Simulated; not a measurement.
Md II, configuration [Rn] 5f13 7s1 (the NIST ground configuration). Calculated with a radial shooting solver on a logarithmic mesh with Libxc functionals: non-relativistic Kohn-Sham, LDA (Slater exchange, Perdew-Wang correlation), spin-unpolarised, spherical densities, point nucleus; relativity is left out, which matters for an element this heavy.

Normalised radial functions P(r) = r R(r), r in bohr:

r,5p,5d
0.0009488,0.0023,0.0000
0.001307,0.0043,0.0000
0.001814,0.0081,0.0001
0.002498,0.0148,0.0003
0.00344,0.0267,0.0006
0.004775,0.0481,0.0016
0.006576,0.0830,0.0040
0.009056,0.1382,0.0096
0.01257,0.2204,0.0229
0.01731,0.3212,0.0510
0.02403,0.4169,0.1091
0.0331,0.4368,0.2104
0.04558,0.2892,0.3602
0.06327,-0.0843,0.5194
0.08714,-0.5069,0.5488
0.12,-0.5691,0.2747
0.1666,0.0479,-0.3242
0.2294,0.7960,-0.7778
0.3185,0.5814,-0.4589
0.4386,-0.6395,0.5584
0.6039,-1.4653,1.3235
0.8384,-1.1193,1.1797
1.155,-0.4280,0.5847
1.603,-0.0783,0.1611
2.207,-0.0066,0.0243
3.04,-0.0002,0.0017
4.22,0.0000,0.0000
5.811,0.0000,0.0000
8.002,0.0000,0.0000
11.11,0.0000,0.0000

5p: eigenvalue -261.68 eV, 3 radial nodes at r = 0.0595, 0.164, 0.376 bohr, <r> = 0.674 bohr, 90 % of the charge inside 0.957 bohr. 5d: eigenvalue -151.55 eV, 2 radial nodes at r = 0.141, 0.373 bohr, <r> = 0.734 bohr, 90 % of the charge inside 1.06 bohr.

The run behind this took 0.16 s on one thread (processor not recorded).
